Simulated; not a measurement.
# Group exchange: SiN2H6 + C3H8SSi → Si2N2H8 + C3H6S

Species: SiN2H6 `NN[SiH3]`, singlet; C3H8SSi `C=CCS[SiH3]`, singlet; Si2N2H8 `NN([SiH3])[SiH3]`, singlet; C3H6S (allyl mercaptan) `C=CCS`, singlet. The partners trade H for SiH3: N–H and S–SiH3 bonds give way to N–SiH3 and S–H.

Shapes, held fixed at every level: PBE0-D4/def2-TZVP. Flexible molecules stand in one conformer, not always the lowest. Programs: an electronic-structure code. The zero-point and thermal change to 298 K, harmonic and unscaled (PBE0-D4/def2-TZVP), is -7.0 kJ/mol.

```json
{"level": "r2SCAN-D4/def2-TZVPP", "kind": "meta-GGA", "ΔH(298 K) (kJ/mol)": "+5.0", "less CCSD(T)/CBS estimate": "+5.6", "core time (sum over the molecules)": "43 s"}
{"level": "PBE0-D4/def2-TZVPP", "kind": "global hybrid", "ΔH(298 K) (kJ/mol)": "+9.0", "less CCSD(T)/CBS estimate": "+9.6", "core time (sum over the molecules)": "28 s"}
{"level": "r2SCAN0-D4/def2-TZVPP", "kind": "global hybrid", "ΔH(298 K) (kJ/mol)": "+5.1", "less CCSD(T)/CBS estimate": "+5.7", "core time (sum over the molecules)": "44 s"}
{"level": "B2PLYP/def2-TZVPP", "kind": "double hybrid", "ΔH(298 K) (kJ/mol)": "-2.9", "less CCSD(T)/CBS estimate": "-2.3", "core time (sum over the molecules)": "51 s"}
{"level": "MP2/def2-TZVPP", "kind": "perturbation theory", "ΔH(298 K) (kJ/mol)": "-1.9", "less CCSD(T)/CBS estimate": "-1.3", "core time (sum over the molecules)": "–"}
{"level": "CCSD/def2-TZVPP", "kind": "coupled cluster or CI", "ΔH(298 K) (kJ/mol)": "-6.3", "less CCSD(T)/CBS estimate": "-5.7", "core time (sum over the molecules)": "–"}
{"level": "CCSD(T)/CBS estimate", "kind": "coupled cluster or CI", "ΔH(298 K) (kJ/mol)": "-0.6", "less CCSD(T)/CBS estimate": "0.0", "core time (sum over the molecules)": "22 min"}
```

The highest level, CCSD(T)/CBS estimate, gives ΔH(298 K) = -0.6 kJ/mol; the levels span -6.3 to +9.0. That is about zero within the method's error. They disagree on the sign: 3 of 7 are positive. The column of differences is taken from that level and isn't an error. No measured value is set beside it here. The CBS estimate extrapolates MP2 from def2-TZVPP and def2-QZVPP and adds CCSD(T) − MP2 in the triple-zeta set, cores frozen. Core time is wall time times threads, on shared x86 and Arm servers, and rough.

Time and hardware: 24 of the runs behind this (inputs of 9 to 13 atoms) needed 1.6 s to 3.4 min of wall time each (median 3.7 s), on 2 to 4 threads of Arm Neoverse V2 or Intel Xeon Platinum 8581C (where recorded). Among them: PBE0-D4/def2-TZVPP single point (4 runs), 1.6 to 3.4 s each; r2SCAN-D4/def2-TZVPP single point (4 runs), 2.4 to 5.5 s each; r2SCAN0-D4/def2-TZVPP single point (4 runs), 2 to 5.5 s each; CCSD(T)/def2-TZVPP single point (4 runs), 17 s to 3.3 min each; PBE0-D4/def2-TZVP vibrational analysis (4 runs), 46 s to 3.4 min each. The times give a sense of scale, and aren't a controlled comparison. Some hosts were shared, so the times are rough. The program was a development build.
